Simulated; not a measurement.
The numbers below are computed, except where a source is named.
All-electron atom: Li III in 2s1 (not the ground configuration).

Code: a radial shooting solver on a logarithmic mesh with Libxc functionals. Model: non-relativistic Kohn-Sham, MS2 meta-GGA, spin-polarised, spherical densities, point nucleus; open shells are filled with parallel spins first; meta-GGA in the generalised Kohn-Sham scheme.

Energy parts (eV):
total: -31.331
kinetic: 31.168
electron-nucleus: -61.778
Hartree: 6.255
exchange-correlation: -6.977

Orbitals (lengths in bohr, moments of r in powers of bohr; r(90%) holds 90 % of the orbital's charge):
| orbital | occ. | eigenvalue (eV) | <1/r> | r(90%) |
|---|---|---|---|---|
| 2s up | 1 | -27.2429 | 0.7568 | 2.97 |

The highest occupied level is 2s up at -27.243 eV. The spin density at the nucleus is 1.102 e/bohr^3 (2s 1.102), a Fermi contact field of 57.8 T. The electron density at the nucleus is 1.102 e/bohr^3. Spin moment in Bohr magnetons: 1. Virial ratio -V/T = 2.00522.

Time and hardware: the calculation behind this took 0.02 s on one thread (processor not recorded).
